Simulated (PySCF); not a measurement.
Computed structure and properties of [Dy(CO)2]3+

System: [Dy(CO)2]3+ (singlet in the valence; each metal's 4f electrons, 9 of them, lie in its core potential, out of spins and levels); start: displaced along the imaginary mode (C2v). Method: PySCF 2.14.0, RKS TPSS, Dy lcecp-1-SVP with ECP55, C def2-SVP, O def2-SVP; non-relativistic Hamiltonian with scalar-relativistic core potentials where named; density fitting; no spin-orbit coupling.

Input of the relaxation:

```python
mol = gto.M(atom='''
Dy     0.07661    -0.00616    -0.00000
C     -0.19109     0.01536     2.62916
O     -0.24920     0.02002     3.75332
C     -0.19109     0.01536    -2.62916
O     -0.24920     0.02002    -3.75332''',
    basis={'Dy': 'lcecp-1-SVP', 'C': 'def2-SVP', 'O': 'def2-SVP'},
    ecp={'Dy': 'lcecp-1-SVP'},
    charge=3, spin=0)
mf = dft.RKS(mol, xc='TPSS')
mf.grids.atom_grid = (50, 194)  # f atoms: unpruned, at least (60, 302)
mf = mf.density_fit()  # fitting sets: Dy AutoAux, C def2-universal-JKFIT, O def2-universal-JKFIT
mf.conv_tol = 1e-08; mf.max_cycle = 55
mf.kernel(dm0)  # dm0: converged density of the start geometry
# quasi-Newton relaxation in Cartesian coordinates to a largest gradient under 0.00045 Eh/bohr, steps kept in the point group
```

Run from Python with OMP_NUM_THREADS=2; the lines above give its settings. Where DIIS fails, smearing, a level shift and second-order steps follow.
It took 110 s on 2 threads of Intel(R) Xeon(R) Platinum 8259CL CPU @ 2.50GHz (Skylake/Cascade Lake), with other jobs on the host, from the converged density of the start.

Course of the relaxation:

```tsv
step	energy above end (eV)	largest force component within the symmetry (eV/Å)
0	0.1708	0.204
1	0.1662	0.256
2	0.1406	0.186
3	0.1146	0.977
4	0.0865	1.706
5	0.0717	1.032
6	0.0509	0.188
7	0.0386	0.730
13	0.0042	0.321
14	0.0006	0.146
15	0.0003	0.039
16	0.0002	0.080
17	0.0000	0.020
18	0.0000	0.003
```
(The steps between are left out.)

Relaxed geometry (C2v):

```xyz
5

Dy    1.1948   -0.0960    0.0000
C    -0.2022    0.0163    2.1735
O    -0.7973    0.0641    3.1256
C    -0.2022    0.0163   -2.1735
O    -0.7973    0.0641   -3.1256
```

```tsv
contact	Å
Dy1–C2 (CO)	2.586
Dy1–C4 (CO)	2.586
```

On the finer grid (75, 302):

| Item | Value |
| --- | --- |
| HOMO | -26.21 eV |
| LUMO | -20.77 eV |
| Dipole about the centre of mass | 1.13 D |
| Set of Mulliken populations of Dy1 outside the core potential | s 2.16, p 6.07, d 0.40, f 0.01 |
| D3(BJ) dispersion energy (not in the energies) | -0.114 eV |

```csv
atom,Mulliken (e),Löwdin (e),spin (e)
Dy1,2.36,1.98,0.00
C2,0.04,0.14,0.00
O3,0.28,0.37,0.00
C4,0.04,0.14,0.00
O5,0.28,0.37,0.00
```

The 4f levels lie in the core potential and are missing. Their spin isn't counted.

No frequency check is given here. The steps kept the symmetry C2v of the start, so a lower state may lie off it.

Taking off one CO (charge 0, singlet; the rest: singlet) in vacuum, both parts rigid, costs 2.62 eV; the small basis without counterpoise inflates it. Parting with an electron moved from the ligand to the metal can be far cheaper, even downhill.

Rigid scan of CO along the line from its metal, all other atoms held (where the atom bridges, its other bond changes as well):

```json
{"distance to C2 (Å)": "2.29", "energy (eV)": "0.379"}
{"distance to C2 (Å)": "2.39", "energy (eV)": "0.148"}
{"distance to C2 (Å)": "2.49", "energy (eV)": "0.032"}
{"distance to C2 (Å)": "2.59", "energy (eV)": "0.000"}
{"distance to C2 (Å)": "2.69", "energy (eV)": "0.025"}
{"distance to C2 (Å)": "2.79", "energy (eV)": "0.090"}
{"distance to C2 (Å)": "2.99", "energy (eV)": "0.285"}
```

One start shape was tried, so this needn't be the lowest isomer.

An lcecp potential fixes the number of 4f electrons, so in runs with it no electron can move into or out of that shell.
